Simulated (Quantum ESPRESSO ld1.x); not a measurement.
U4+, 88 electrons, occupied as [Rn] 5f2. Calculated with ld1.x of Quantum ESPRESSO 7.5: non-relativistic Kohn-Sham, PBE, spin-unpolarised, spherical densities, point nucleus; relativity is left out, which matters for an element this heavy.

X-ray form factor f0, the Fourier transform of the density (f0(0) = 88):

sin(theta)/lambda (1/angstrom),f0 (electrons)
0.05,87.091
0.1,84.549
0.15,80.845
0.2,76.557
0.25,72.180
0.3,68.031
0.4,60.815
0.5,54.817
0.6,49.607
0.8,41.034
1,34.622
1.25,28.452
1.5,23.430
2,16.651

Run time: the run behind this took 1 s of wall time on one thread (processor not recorded).
